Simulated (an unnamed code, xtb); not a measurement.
One start relaxed at several levels (xtb for GFN2-xTB, else the unnamed code in def2-TZVP; correlated levels with the program's default frozen cores; the unnamed code runs restricted): [B2F3]+ (intended: bonds F1–B2, B2–B3, B3–F4, B3–F5), every atom displaced at random, sigma 0.10 A.

```xyz
5

F     -0.0155     1.6811    -1.5705
B      0.3142     0.8537    -0.7256
B     -0.0173    -0.5284     0.4094
F     -1.1890    -0.6723     1.1188
F      0.9076    -1.3341     0.7679
```
Charge +1, spin multiplicity 1.

MP2 started from a stationary point reached with PBE0/def2-TZVP. Bonds are judged by distance (1.2 times the sum of covalent radii, 1.32 for bridging hydrogen, 1.5 where pieces are held stiffly; atoms across a flat four-ring of two O, N, S or halogen bridges, and doubly bridged s-block atoms, are not joined).

```tsv
level	first stationary point	lowering from it (kcal/mol)	final structure	point group	B–B bonds (Å)	B–F bonds (Å)	lowest mode (cm⁻¹)	rough cost (core-s, shared machine)
GFN2-xTB	minimum	0.0	same bonds	C2v	1.784	1.205 to 1.283	66	-
PBE	minimum	0.0	same bonds	C2v	1.762	1.230 to 1.297	116	100
PBE0	minimum	0.0	same bonds	C2v	1.766	1.217 to 1.282	127	100
MP2	minimum	0.0	same bonds	C2v	1.771	1.223 to 1.288	133	500 (from a pre-relaxed start)
```
